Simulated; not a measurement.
Results of a calculation; reference values are marked as such.
Fractional charge and spin in the 6d shell of copernicium: the spin-up occupation runs from 4 to 5 and the spin-down occupation from 4 to 5; the fullest corner is Cn, [Rn] 5f14 7s2 6d(up 5, down 5). Level of theory: scalar-relativistic Kohn-Sham, LDA (Slater exchange, Perdew-Wang correlation), spin-polarised, spherical densities, point nucleus (a radial shooting solver on a logarithmic mesh with Libxc functionals). Energy (eV) minus the two flat planes that join the four corners (they meet along the diagonal where the two added fractions sum to one electron); zero is where a piecewise linear energy would lie.

| down \ up | 4 | 4.25 | 4.5 | 4.75 | 5 |
|---|---|---|---|---|---|
| 4 | 0.000 | -1.066 | -1.412 | -1.052 | 0.000 |
| 4.25 | -1.066 | -1.380 | -0.989 | 0.093 | -0.963 |
| 4.5 | -1.412 | -0.989 | 0.124 | -0.901 | -1.271 |
| 4.75 | -1.052 | 0.093 | -0.901 | -1.241 | -0.944 |
| 5 | 0.000 | -0.963 | -1.271 | -0.944 | 0.000 |

Corners above the fullest one (they belong to Cn+ and the next ion): (up 5, down 4) 13.237 eV, (up 4, down 5) 13.237 eV, (up 4, down 4) 37.722 eV. With half an added electron in each spin the energy lies 0.124 eV from the planes, and with half an added electron in spin up alone -1.412 eV. The planes are only a guide here: the flat-plane condition holds for ground states with one frontier orbital, while this shell is degenerate and averaged over m.

Run times: 15 timed runs behind this took 0.54 to 0.58 s of wall time each (median 0.56 s), on one thread (processor not recorded).
